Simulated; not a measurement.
Calculated with an electronic-structure code (gas phase, PBE0-D4/def2-TZVP geometries, no zero-point term in ΔE). CCSD(T)/CBS adds triple-zeta CCSD(T) − MP2 to the extrapolated MP2 energy (def2 sets, frozen cores). DFT in def2-TZVPP. B3LYP here is the variant with VWN-RPA as its local correlation; programs differ in this. Elements past krypton have def2 core potentials. For Sn outer-core shells are correlated without core-valence functions, which leaves a few kJ/mol of doubt a bond. One conformer a species, not always the lowest.

Reaction (formal exchange of groups at the Al–Sn bond): `[OH][Al]([SiH3])[SnH3]` + `CSC=O` → `O=[CH][Al]([OH])[SiH3]` + `C[S][SnH3]`

```
             level  ΔE (kJ/mol)  difference from CCSD(T)/CBS
          B3LYP-D4         39.7                          7.1
           ωB97X-V         34.9                          2.3
           ωB97M-V         32.9                          0.3
               PBE         58.7                         26.1
              PBE0         51.6                         19.0
SCS-MP2/def2-TZVPP         29.7                         -2.9
   CCSD/def2-TZVPP         30.6                         -2.0
     HF/def2-QZVPP         17.2                        -15.4
    MP2/def2-QZVPP         35.2                          2.6
SCS-MP2/def2-QZVPP         27.8                         -4.8
       CCSD(T)/CBS         32.6                            0
```

Largest T1 diagnostic among the species: 0.016.

From PBE to PBE0 (25 % exact exchange), in def2-TZVPP and without D4, ΔE moves by −7.1 kJ/mol. In def2-TZVPP, CCSD(T) changes the Hartree–Fock value by +16.3 kJ/mol (the triples alone add +4.3 kJ/mol) and MP2 changes it by +18.4 kJ/mol.

CCSD(T)/CBS has its own doubt, a few kJ/mol and more with outer-core shells, so smaller differences from it don't rank the levels.

Wall times of runs on species here (8 to 11 atoms): PBE0-D4/def2-TZVPP single point (4 runs), 2.6 to 4.6 s each; B97M-V/def2-TZVPP single point (3 runs), 8 to 16 s each; wB97X-V/def2-TZVPP single point (4 runs), 8 to 13 s each; MP2/def2-QZVPP single point (4 runs), 17 to 27 s each; PBE0-D4/def2-TZVP relaxation (4 runs), 33 to 73 s each; CCSD(T)/def2-TZVPP single point (4 runs), 55 s to 3.8 min each. They ran on 2 to 4 threads of Arm Neoverse V1 (where recorded). Some hosts were shared with other jobs. The program was a development build.
